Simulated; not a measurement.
Computed order of ionisation of mercury. At each step one electron was removed from each of the four highest sub-shells of the ion before, moves of one valence electron (up to charge 6) and the configuration listed by NIST were tried, and the lowest configuration was kept. Level of theory: scalar-relativistic Kohn-Sham, r2SCAN, spin-polarised, spherical densities, finite nucleus; meta-GGA in the generalised Kohn-Sham scheme; Fermi nuclear charge, rms radius of each element as measured or else 0.836 A^(1/3) + 0.57 fm (a radial shooting solver on a logarithmic mesh with Libxc functionals). Open shells are filled with parallel spins first.

species  lowest configuration found  NIST configuration  margin to the next tried (eV)  IE (eV)  NIST IE (eV)       kind
Hg                             [Hg]                same                          5.449   10.370        10.438       exp.
Hg+              [Xe] 4f14 5d10 6s1                same                          5.356   19.091        18.757       exp.
Hg2+                 [Xe] 4f14 5d10                same                          5.905   35.578         34.49       exp.
Hg3+                  [Xe] 4f14 5d9                same                          8.170   49.293          48.6       exp.
Hg4+                  [Xe] 4f14 5d8                same                         10.519   63.837          61.2       exp.
Hg5+                  [Xe] 4f14 5d7                same                         12.868   79.044          76.6       exp.
Hg6+                  [Xe] 4f14 5d6                same                         15.026   94.658            93       exp.
Hg7+                  [Xe] 4f14 5d5                same                         65.237   117.91           114     theory
Hg8+                  [Xe] 4f14 5d4                same                         59.720   135.59           134     theory
Hg9+                  [Xe] 4f14 5d3                same                         62.031   153.76           153     theory
Hg10+                 [Xe] 4f14 5d2                same                         64.474   172.32           173     theory
Hg11+                 [Xe] 4f14 5d1                same                         67.095   191.11           193  semi-emp.
Hg12+                     [Xe] 4f14                same                         70.047   283.42           277  semi-emp.
Hg13+        [Kr] 4d10 4f14 5s2 5p5                same                         52.764   305.40           307     theory

Reference values: NIST Atomic Spectra Database (exp. = measured, semi-emp. = semi-empirical, theory = theoretical value adopted there). Open shells are spherical and high-spin; term and fine-structure splittings are not resolved. Spin-orbit splitting is averaged out at the scalar-relativistic level.

Time and hardware: 15 timed runs behind this took 0.23 to 4 s of wall time each (median 0.26 s), on one thread (processor not recorded).
